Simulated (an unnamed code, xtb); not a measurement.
# C2H7BrOSi: 3 structures ranked

3 gas-phase structures of C2H7BrOSi, from a drawn sample of its isomers (lower ones may exist). Each was relaxed with GFN2-xTB; where two conformers were screened, the lower at r2SCAN-D4/def2-SVP is listed:

A. `C[Si](C)(O)Br`, a singlet
B. `C[Si@@H](Br)CO`, a singlet
C. `C[Si@@H](O)CBr`, a singlet

Make a reasoned guess at their ranking by r2SCAN-D4/def2-SVP single-point energy.

Calculated order at r2SCAN-D4/def2-SVP: A (0.0), C (42.2), B (48.2) kcal/mol.

Energies above the lowest of each column, in kcal/mol; the last columns are at PBE-D3(BJ)/def2-SVP geometries:

| structure | GFN2-xTB | HF/STO-3G | r2SCAN-D4/def2-SVP | PBE-D3(BJ)/def2-SVP | CCSD(T)/def2-SVP + ΔMP2/def2-TZVPP |
| --- | --- | --- | --- | --- | --- |
| A | 0.0 | 0.0 | 0.0 | 0.0 | 0.0 |
| C | 29.5 | 38.9 | 42.2 | 40.0 | 40.2 |
| B | 37.9 | 26.7 | 48.2 | 44.8 | 52.4 |

Every level run on A puts it lowest or level with the lowest. Flexible structures stand in one conformer each, not always the lowest. The ΔMP2 step shifts differences by up to 5.1 kcal/mol, which makes them less sure. ΔMP2 is the change of the MP2 energy from the smaller to the larger basis.

Programs: unnamed code, xtb 6.7.1.

Wall time of the runs with 12 atoms in the input: unnamed code (15 runs), 0.22 to 27 s each. They ran on 2 threads of Arm Neoverse V2. The hosts were shared, so the times are rough. The unnamed code was a development build.
